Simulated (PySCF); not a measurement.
CH$_{3}$Se$_{2}$, charge +1, triplet, geometry from GFN2-xTB of the parent state (a state made from the parent by changing its charge; the spin is typed, not shown lowest).

The PySCF input:
```python
from pyscf import gto, scf, dft

mol = gto.M(
    atom='''
C    -2.115472   -0.418797    0.074881
Se   -0.554195    0.772414   -0.092372
Se    1.138492   -0.643262    0.069978
H    -2.072655   -0.923079    1.036731
H    -3.009808    0.192204    0.006492
H    -2.090800   -1.147513   -0.731129
''',
    basis='def2-sv(p)',
    charge=1,
    spin=2,
    verbose=4,
)

mf = dft.ROKS(mol)
mf.xc = 'camb3lyp'
mf.kernel()
mf.analyze()
```

Problem. What does this run give for the nuclear repulsion energy, total energy, number of basis functions?

Solution. 
```
Item                               Value
-------------------------  -------------
nuclear repulsion energy     410.2326 Eh
total energy               -4842.2896 Eh
number of basis functions             84
```

These values belong to the state on which the SCF converged, which isn't shown to be the lowest.
